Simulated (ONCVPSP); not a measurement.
## Cutoff test, Th (Z = 90), ONCV

```json
{"Element": "Th", "Generator": "ONCVPSP 4.0.1", "Type": "optimised norm-conserving Vanderbilt (ONCV)", "Functional": "PBE", "Relativity": "scalar-relativistic", "Frozen core": "[Xe] 4f14 5d10", "Valence charge": "12", "Reference configuration": "6s2 6p6 6d3 7s1", "Partial waves": "6s+7s: rc 2.40 bohr, ncon 4, nbas 8, qcut 6.4 1/bohr, 2 projectors; 6p: rc 2.60 bohr, ncon 3, nbas 7, qcut 5.9 1/bohr, 2 projectors, debl 0.7 Ha; 6d: rc 4.00 bohr, ncon 5, nbas 9, qcut 3.6 1/bohr, 2 projectors, debl 2.8 Ha; f scattering state at 0.29 Ha: rc 4.25 bohr, ncon 3, nbas 7, qcut 3 1/bohr, 3 projectors, debl 1.3 Ha", "Local potential": "polynomial inside 1.70 bohr (lpopt 5, dvloc0 6 Ha)", "Core correction": "Teter function, fcfact 3.25, rcfact 1.45"}
```

In the p channel the program set the typed energies aside and used -0.823, 0.250 Ha. In the f channel the program set the typed energies aside and used -0.104, 1.196, 2.496 Ha.

Problem. For each optimised wave give the share of its norm inside rc, the residual kinetic energy above qcut (Ha) and the cutoffs (Ha) for errors of 10, 1, 0.1 and 0.01 mHa per electron.

Solution.

```
         wave  norm inside rc  residual KE  10 mHa  1 mHa  0.1 mHa     0.01 mHa
           6s           0.949      2.7e-08     9.0   11.8     14.1         15.9
           7s           0.075      1.5e-08     7.5   10.9     13.6         15.8
           6p           0.875      1.0e-07     6.6   10.2     12.5         14.2
p projector 2           0.148      8.9e-08     5.4   10.2     12.6         14.4
           6d           0.755      1.5e-06     3.1    4.2      5.1          5.9
d projector 2           0.232      4.8e-04     4.9    5.8     12.8         21.6
f projector 1           0.986      2.3e-03     3.9    7.3     17.6         40.4
f projector 2           0.279      1.1e-01    13.8   24.1     50.9  not reached
f projector 3           0.222      9.3e-01    15.0   24.3     43.2         91.0
```

The occupied waves need 12 Ha and 14 Ha for 1 and 0.1 mHa. Note: no bound ghost flagged; GHOST(+) flagged for s at 130.8 eV. Its largest configuration-test error is +838 meV.

The ONCVPSP run behind this took 12 s on one thread (processor not recorded). Command: `oncvpsp.x < Th.dat > Th.out`.
